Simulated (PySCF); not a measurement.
The PySCF input:
```python
from pyscf import gto, scf, dft

mol = gto.Mole()
mol.atom = '''
    C    -2.017029   -0.443958    0.136590
    C    -0.667810   -0.984545    0.195910
    Se    0.687679    0.356152   -0.116528
    H    -2.253738   -0.042426   -0.789065
    H    -2.794590   -1.225807    0.307600
    H    -2.198411    0.324183    0.936168
    H    -0.508514   -1.822606   -0.515947
    H    -0.450395   -1.433020    1.192296
'''
mol.basis = '6-31g'
mol.charge = 0
mol.spin = 1
mol.verbose = 3
mol.build()

mf = dft.UKS(mol)
mf.xc = 'r2scan'
mf.kernel()
g = mf.nuc_grad_method()
grad = g.kernel()
```

Problem. What does this run give for the dipole moment, HOMO energy, total energy, <S^2>, number of basis functions, Mulliken (on the basis functions themselves) charges in atom order?

Solution. 
| Item | Value |
|---|---|
| dipole moment | 1.94 D |
| HOMO energy | -5.20 eV |
| total energy | -2480.2708 Eh |
| <S^2> | 0.752 |
| number of basis functions | 55 |
| Mulliken (on the basis functions themselves) charges in atom order | C1 -0.46, C2 -0.63, Se3 0.12, H4 0.19, H5 0.16, H6 0.18, H7 0.22, H8 0.22 |

These values belong to the state on which the SCF converged, which isn't shown to be the lowest.
